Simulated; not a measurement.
Series InEt2X: PBE-D4/def2-TZVP single points on relaxed structures, gas phase. Core potentials for In, no spin–orbit coupling. A negative affinity means that the extra electron isn't bound at that geometry and level; within about 0.2 eV of zero the sign isn't settled. Binding counts from free atoms in the multiplicity of their measured ground term, without zero-point energy. Sets without diffuse functions give affinities that are too small. A dash marks a value that wasn't run or was left out as unsound. The structures are stationary points that may keep the symmetry of their start. Remarks come from the PBE and PBE0 runs and from stability tests at other levels; not every state was tested. A HOMO above zero means that the electron is unbound at that level and held by the basis, or that self-interaction error raises the level; the energy of removing that electron tells which. HOMO above LUMO (over both spins in singlets and doublets, within one spin in higher multiplets; at PBE or PBE0), or a gap under 0.15 eV within one spin, warns that the state may not be the lowest or that an electron is smeared out.

(1) Estimate the order by binding per atom (eV), lowest first.
A. InEt2Br (C4H10BrIn) (singlet)
B. InEt2(OiPr) (C7H17InO) (singlet)
C. InEt2(NMe2) (C6H16InN) (singlet)

(1) A (3.78), C (3.89), B (4.00).

In full:

| species | atoms | state | geometry | HOMO (eV) | LUMO (eV) | gap (eV) | vertical IE (eV) | vertical EA (eV) | vertical triplet (eV) | binding per atom (eV) | point group (within 0.1 Å) | remarks |
| --- | --- | --- | --- | --- | --- | --- | --- | --- | --- | --- | --- | --- |
| InEt2Br (C4H10BrIn) | 16 | singlet | PBE0-D4/def2-SVP | -5.94 | -1.99 | 3.95 | 8.40 | – | 3.93 | 3.78 | C2 | – |
| InEt2(NMe2) (C6H16InN) | 24 | singlet | PBE0-D4/def2-SVP | -4.41 | -1.39 | 3.02 | 7.20 | -0.37 | 3.34 | 3.89 | C2 | gap within one spin near zero at PBE or PBE0 (+1 doublet), HOMO above zero (-1 doublet), gap within one spin near zero at PBE or PBE0 (triplet) |
| InEt2(nPr) (C7H17In) | 25 | singlet | PBE-D4/def2-SVP | -5.29 | -1.81 | 3.47 | – | – | – | 3.94 | – | gap within one spin near zero at PBE or PBE0 (+1 doublet), HOMO above LUMO (+1 doublet), gap within one spin near zero at PBE or PBE0 (triplet), HOMO above LUMO (triplet) |
| InEt2(OiPr) (C7H17InO) | 26 | singlet | PBE0-D4/def2-SVP | -5.41 | -1.61 | 3.81 | 7.97 | -0.23 | 3.92 | 4.00 | – | gap within one spin near zero at PBE or PBE0 (+1 doublet), HOMO above zero (-1 doublet), gap within one spin near zero at PBE or PBE0 (triplet) |
| InEt2(iBu) (C8H19In) | 28 | singlet | r2SCAN-D4/def2-SVP | -5.26 | -1.72 | 3.54 | – | -0.15 | – | 3.98 | – | gap within one spin near zero at PBE or PBE0 (+1 doublet), HOMO above LUMO (+1 doublet), HOMO above zero (-1 doublet), gap within one spin near zero at PBE or PBE0 (triplet), HOMO above LUMO (triplet) |

The gap (eV) runs from 3.02 (InEt2(NMe2)) to 3.95 (InEt2Br). The vertical IE (eV) runs from 7.20 (InEt2(NMe2)) to 8.40 (InEt2Br). The vertical EA (eV) runs from -0.37 (InEt2(NMe2)) to -0.15 (InEt2(iBu)). The vertical triplet (eV) runs from 3.34 (InEt2(NMe2)) to 3.93 (InEt2Br).

Wall times, where recorded: PBE-D4/def2-TZVP single point (14 runs, 16 to 28 atoms), 1.7 to 43 s each on 2 to 4 threads, plus one NVIDIA H100 GPU for 3 of the runs; PBE0-D4/def2-TZVP single point (5 runs, 16 to 28 atoms), 1.7 to 16 s each on 2 to 4 threads, plus one NVIDIA H100 GPU for one of the runs; PBE-D4/def2-SVP relaxation (25 atoms), 12 s on 4 threads; PBE0-D4/def2-SVP relaxation (3 runs, 16 to 26 atoms), 53 s to 1.7 min each on 2 to 4 threads; r2SCAN-D4/def2-SVP relaxation (28 atoms), 3 min on 4 threads. They ran on 2 to 4 threads of various AMD EPYC, Arm Neoverse and Intel Xeon processors, plus one NVIDIA H100 GPU for 4 of the runs. Launch command of the longest: `dft run in.yaml --threads 4 --pin off --events-out ev --progress --plain --max-ram 6963MiB`. This isn't a like-for-like benchmark. The hosts and some GPUs were shared, so the times are rough. The program was a development build.
